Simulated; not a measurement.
# Abstraction of H: AlH(OH)2 + B(CH2)(CH3)(NH2) → Al(OH)2 + B(CH3)2(NH2)

Species: AlH(OH)2, singlet; B(CH2)(CH3)(NH2), doublet; Al(OH)2, doublet; B(CH3)2(NH2), singlet. A radical takes H: the energy is the difference in strength between the Al–H bond broken and the C–H bond made.

Shapes, held fixed at every level: PBE0-D4/def2-TZVP. Flexible molecules stand in one conformer, not always the lowest. Programs: an electronic-structure code. The zero-point and thermal change to 298 K, harmonic and unscaled (PBE0-D4/def2-TZVP), is +13.9 kJ/mol.

```
               level                   kind  ΔH(298 K) (kJ/mol)  less CCSD(T)/CBS estimate
        MP2/def2-SVP    perturbation theory               -55.2                       -8.8
      MP2/def2-TZVPP    perturbation theory               -61.5                      -15.1
         HF/def2-SVP           Hartree–Fock               -16.3                      +30.1
   PBE-D4/def2-TZVPP                    GGA               -60.1                      -13.7
 B3LYP-D4/def2-TZVPP          global hybrid               -43.4                       +3.0
    CCSD(T)/def2-SVP  coupled cluster or CI               -42.8                       +3.6
     CCSD/def2-TZVPP  coupled cluster or CI               -41.6                       +4.8
CCSD(T)/CBS estimate  coupled cluster or CI               -46.4                        0.0
```

The highest level, CCSD(T)/CBS estimate, gives ΔH(298 K) = -46.4 kJ/mol; the levels span -61.5 to -16.3. The column of differences is taken from that level and isn't an error. No measured value is set beside it here. Open shells run unrestricted. The CBS estimate extrapolates MP2 from def2-TZVPP and def2-QZVPP and adds CCSD(T) − MP2 in the triple-zeta set, cores frozen.

Run times: 20 of the runs behind this (inputs of 5 to 12 atoms) needed 0.3 s to 16 min of wall time each (median 4.5 s), on 2 to 4 threads of Arm Neoverse V1 or Intel Xeon 6975P-C (where recorded). Of these: PBE-D4/def2-TZVPP single point (4 runs), 0.45 to 4 s each; PBE0-D4/def2-TZVP vibrational analysis (4 runs), 11 s to 3.2 min each. Each time covers all that its run computed. Some hosts were shared, and the program was a development build.
